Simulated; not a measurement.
Input:

Input:
```yaml
crystal:
  periodic: [false, false, false]
  atoms:
    - {symbol: Se, position_ang: [-0.21568477, 0.07062466, 0.20484246]}
    - {symbol: H, position_ang: [-1.33018741, 0.14921132, -0.80206186]}
    - {symbol: O, position_ang: [1.08293369, -0.31880620, -0.77032271]}
basis:
  gaussian:
    orbitals: def2-TZVPD
hamiltonian:
  xc: {name: revPBE}
magnetization: {spin_polarized: true, initial_magnetization: 1}
output: {forces: true}
```

Problem. Which total energy does the run end on?

Solution. -2477.13880 Eh (revPBE/def2-TZVPD). The basis has 106 functions.

It need not be the lowest isomer of its formula.
